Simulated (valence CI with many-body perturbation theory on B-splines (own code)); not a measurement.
# Hs XXXVI: magnetic and hyperfine properties of the levels

Level of theory: valence CI with perturbative core correlation (CI+MBPT): five valence electrons over a frozen Dirac-Fock core [Xe] 4f14, a basis of 7 s, 7 p, 8 d, 6 f, 4 g, 1 h functions for each j, with the one-electron correlation potential Σ1, the two-electron term Σ2, the three-electron term Σ3, Breit, model QED; selected CI, second order for the rest, scaled by the run's own slope (own B-spline code, finite nucleus).

No measured spectrum was set against this ion. As an estimate, large intervals hold to a few tenths of a per cent, small ones and those within an open d or f shell to about a per cent. Excitations out of the core, of the other parity, are not computed and may begin above about 120 eV (a cautious bound); beyond it only levels of the ground parity were kept, without lifetimes.

A/g_I is the dipole constant over the nuclear g factor μ/I (μ in nuclear magnetons, uniformly magnetised nucleus), B/Q the quadrupole constant per barn. Both hold the static response of the core; the bare values leave it out. Large factors of s and p1/2 electrons are usually good to 5 to 10 %; those of open d and f shells near neutrality can be off by tens of per cent, and small factors of p3/2, d and f electrons come from cancelling terms and can be off by a factor of two or in sign, in half-filled shells by more. B is blank for J = 1/2, where it vanishes, and for nearly pure S terms. Energies count from the lowest level.

Levels are named by their leading jj configuration (3d3/2^4 stands for four electrons in 3d with j = 3/2), which in mixed levels can hold well under half, so a name can repeat and another be missing. Letters in brackets count levels of one name in rising energy.

| Level | E (eV) | g | A/g_I (MHz) | A/g_I bare | B/Q (MHz/b) | B/Q bare |
| --- | --- | --- | --- | --- | --- | --- |
| (5d3/2^4 5d5/2) J=5/2 | 0.00 | 1.251 | 7150 | 10500 | 23800 | 21100 |
| (5d3/2^3 5d5/2^2) J=5/2 [a] | 27.04 | 1.334 | 1800 | 5470 | 7180 | 6120 |
| (5d3/2^3 5d5/2^2) J=7/2 [a] | 30.51 | 1.176 | 9520 | 11800 | 29900 | 27400 |
| (5d3/2^3 5d5/2^2) J=3/2 [a] | 30.99 | 1.133 | 13700 | 16300 | 22200 | 20200 |
| (5d3/2^3 5d5/2^2) J=11/2 | 31.41 | 1.099 | 14300 | 16300 | -5490 | -5940 |
| (5d3/2^3 5d5/2^2) J=9/2 | 32.72 | 1.135 | 12100 | 14300 | 27600 | 25100 |
| (5d3/2^3 5d5/2^2) J=5/2 [b] | 33.75 | 1.126 | 12800 | 15000 | -2330 | -1960 |
| (5d3/2^3 5d5/2^2) J=1/2 | 34.92 | 1.732 | -16700 | -9440 |  |  |
| (5d3/2^3 5d5/2^2) J=7/2 [b] | 34.98 | 1.063 | 16400 | 18200 | -33400 | -30500 |
| (5d3/2^3 5d5/2^2) J=3/2 [b] | 40.32 | 0.807 | 29300 | 29100 | -31100 | -28500 |
| (5d3/2^2 5d5/2^3) J=5/2 [a] | 57.21 | 1.342 | -153 | 3130 | 1030 | 955 |
| (5d3/2^2 5d5/2^3) J=7/2 [a] | 59.95 | 1.215 | 7550 | 10200 | -483 | -443 |
| (5d3/2^2 5d5/2^3) J=11/2 | 60.54 | 1.098 | 13900 | 15700 | 206 | 211 |
| (5d3/2^2 5d5/2^3) J=9/2 [a] | 60.91 | 1.148 | 11200 | 13400 | -1890 | -1740 |
| (5d3/2^2 5d5/2^3) J=1/2 [a] | 61.89 | 0.430 | 51500 | 49100 |  |  |
| (5d3/2^2 5d5/2^3) J=13/2 | 62.45 | 1.073 | 15400 | 17100 | -36.4 | -6.52 |
| (5d3/2^2 5d5/2^3) J=3/2 [a] | 62.65 | 1.165 | 10600 | 13000 | -47.3 | -126 |
| (5d3/2^2 5d5/2^3) J=5/2 [b] | 62.85 | 1.020 | 18200 | 19500 | -2120 | -1850 |
| (5d3/2^2 5d5/2^3) J=9/2 [b] | 64.83 | 1.109 | 13400 | 15300 | 565 | 532 |
| (5d3/2^2 5d5/2^3) J=7/2 [b] | 65.34 | 0.989 | 20100 | 21200 | -761 | -649 |
| (5d3/2^2 5d5/2^3) J=5/2 [c] | 65.67 | 1.057 | 16200 | 17800 | 1580 | 1350 |
| (5d3/2^2 5d5/2^3) J=3/2 [b] | 65.74 | 0.870 | 26400 | 26600 | 1890 | 1820 |
| (5d3/2^2 5d5/2^3) J=1/2 [b] | 67.55 | 1.747 | -20700 | -14200 |  |  |
| (5d3/2^2 5d5/2^3) J=7/2 [c] | 67.93 | 1.034 | 17600 | 19100 | 380 | 312 |
| (5d3/2^2 5d5/2^3) J=9/2 [c] | 70.41 | 1.106 | 13600 | 15500 | 5090 | 4800 |
| (5d3/2^2 5d5/2^3) J=3/2 [c] | 74.25 | 1.185 | 9330 | 11800 | -4250 | -3940 |
| (5d3/2^2 5d5/2^3) J=5/2 [d] | 75.76 | 1.183 | 9400 | 11900 | 3890 | 3690 |
| (5d3/2 5d5/2^4) J=5/2 [a] | 90.88 | 1.261 | 3780 | 6380 | -8630 | -7510 |
| (5d3/2 5d5/2^4) J=7/2 [a] | 93.75 | 1.187 | 9150 | 11600 | -32000 | -29300 |
| (5d3/2 5d5/2^4) J=3/2 [a] | 94.39 | 1.027 | 16400 | 17200 | -22800 | -20800 |
| (5d3/2 5d5/2^4) J=11/2 | 94.68 | 1.079 | 14800 | 16500 | 5240 | 5730 |
| (5d3/2 5d5/2^4) J=9/2 | 96.29 | 1.121 | 12500 | 14500 | -31200 | -28400 |
| (5d3/2 5d5/2^4) J=5/2 [b] | 97.54 | 1.114 | 12900 | 14800 | 4600 | 4130 |
| (5d3/2 5d5/2^4) J=7/2 [b] | 98.45 | 1.027 | 17500 | 18700 | 36300 | 33200 |
| (5d3/2 5d5/2^4) J=1/2 | 99.95 | 1.414 | -9230 | -7030 |  |  |
| (5d3/2 5d5/2^4) J=3/2 [b] | 105.02 | 0.854 | 28300 | 28700 | 34200 | 31500 |
| (5d5/2^5) J=5/2 | 126.99 | 1.167 | 9240 | 11300 | -29300 | -26300 |
| (5d3/2^4 6s) J=1/2 | 237.44 | 2.121 | 1650000 | 1570000 |  |  |

Run time: the calculation behind this needed 12 min of wall time on one thread of Intel Xeon at 2.3 GHz. The host was shared, so the time is rough.
